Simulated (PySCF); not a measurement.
Ga2(mu-AsH2)2(H)4 (As2Ga2H8), SMILES [GaH2][AsH2].[AsH2][GaH2] (of the two monomers; the molecule is their bridged dimer), neutral, multiplicity 1.

The structure is a stationary point at r2SCAN-D4/def2-SVP. The isomer is the one that the SMILES or the coordinates give; other isomers of the formula were not compared.

The numbers are results of PySCF with HF/def2-TZVP, not measurements.

Symmetry labels are those of the subgroup C2 that the program uses (full group C2).

Computed valence orbital energies around the gap with their symmetry:
```json
[
 {"orbital": "HOMO−7", "symmetry": "A", "energy (eV)": "-13.60"},
 {"orbital": "HOMO−6", "symmetry": "B", "energy (eV)": "-13.44"},
 {"orbital": "HOMO−5", "symmetry": "A", "energy (eV)": "-12.97"},
 {"orbital": "HOMO−4", "symmetry": "A", "energy (eV)": "-12.11"},
 {"orbital": "HOMO−3", "symmetry": "B", "energy (eV)": "-11.53"},
 {"orbital": "HOMO−2", "symmetry": "A", "energy (eV)": "-11.23"},
 {"orbital": "HOMO−1", "symmetry": "B", "energy (eV)": "-10.04"},
 {"orbital": "HOMO", "symmetry": "A", "energy (eV)": "-9.27"},
 {"orbital": "LUMO", "symmetry": "B", "energy (eV)": "1.74"},
 {"orbital": "LUMO+1", "symmetry": "B", "energy (eV)": "2.59"},
 {"orbital": "LUMO+2", "symmetry": "B", "energy (eV)": "2.76"},
 {"orbital": "LUMO+3", "symmetry": "A", "energy (eV)": "3.00"}
]
```
